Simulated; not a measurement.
Input:

Input:
```yaml
crystal:
  periodic: [false, false, false]
  atoms:
    - {symbol: Hg, position_ang: [-0.00000000, -0.00000000, -0.43084330]}
    - {symbol: Cl, position_ang: [0.00000000, 0.00000000, 2.02749787]}
basis:
  gaussian:
    orbitals: def2-TZVPD
hamiltonian:
  xc: {name: SVWN5}
magnetization: {spin_polarized: true, initial_magnetization: 1}
output: {forces: true}
```

Predict the final energy.

-612.01074 Eh (SVWN5/def2-TZVPD). The basis has 92 functions.
